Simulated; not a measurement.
Results of a calculation; reference values are marked as such.
All-electron atom: Pa in [Rn] 5f2 6d1 7s2.

Code: a radial shooting solver on a logarithmic mesh with Libxc functionals. Model: Dirac Kohn-Sham, BLYP, spin-unpolarised, spherical densities, finite nucleus; open shells fill j = l - 1/2 first; Fermi nuclear charge, rms radius 5.6995 fm.

Energy parts (hartree):
total: -27287.7030
kinetic: 33183.1443
electron-nucleus: -70205.1069
Hartree: 10204.4271
exchange-correlation: -470.1675

Orbitals (lengths in bohr, moments of r in powers of bohr; <r^-3> diverges for s and p1/2):
orbital  occ.  eigenvalue (hartree)  <r^-3>   <1/r>  small-component weight
1s1/2       2             -4139.353       -   120.1                1.24e-01
2s1/2       2             -769.9073       -   30.30                2.92e-02
2p1/2       2             -742.8808       -   30.28                2.94e-02
2p3/2       4             -609.6328   33960   22.50                2.49e-02
3s1/2       2             -193.5643       -   11.04                1.00e-02
3p1/2       2             -181.1136       -   10.96                9.97e-03
3p3/2       4             -150.5058    8383   8.903                8.66e-03
3d3/2       4             -130.4261    1490   8.806                8.56e-03
3d5/2       6             -124.1778    1154   8.387                8.23e-03
4s1/2       2             -48.90472       -   4.731                3.61e-03
4p1/2       2             -43.28337       -   4.624                3.51e-03
4p3/2       4             -35.34886    2196   3.916                3.01e-03
4d3/2       4             -26.29603   364.9   3.735                2.80e-03
4d5/2       6             -24.83206   275.1   3.587                2.68e-03
4f5/2       6             -12.94507   67.25   3.315                2.34e-03
4f7/2       8             -12.56774   63.02   3.260                2.29e-03
5s1/2       2             -10.73831       -   2.089                1.14e-03
5p1/2       2              -8.57224       -   1.978                1.05e-03
5p3/2       4              -6.72423   509.2   1.717                8.82e-04
5d3/2       4              -3.54297   69.10   1.491                6.91e-04
5d5/2       6              -3.27068   51.37   1.436                6.54e-04
6s1/2       2              -1.64995       -  0.8781                2.75e-04
6p1/2       2              -1.03131       -  0.7744                2.18e-04
6p3/2       4              -0.73236   78.86  0.6647                1.67e-04
7s1/2       2              -0.14527       -  0.3016                3.46e-05
6d3/2       1              -0.08761   4.396  0.3996                5.94e-05
5f5/2       2              -0.07923   4.822  0.8563                2.57e-04
6d5/2       0              -0.07115   2.990  0.3735                5.17e-05
5f7/2       0              -0.05400   4.325  0.8266                2.41e-04

The highest occupied level is 5f5/2 at -2.156 eV. For comparison, the ionisation energy in NIST's Atomic Spectra Database is 5.9 eV (semi-empirical). In exact Kohn-Sham theory the highest level is minus the ionisation energy, but local and semilocal functionals leave it too shallow, through self-interaction and a potential that decays too fast; potentials with the right tail come closer. The electron density at the nucleus is 5.725e+06 e/bohr^3.

Beside tabulated values, note that spin-unpolarised runs miss the spin-polarisation part of the exchange energy of open shells.

Time and hardware: the run behind this took 0.22 s of wall time on one thread (processor not recorded).
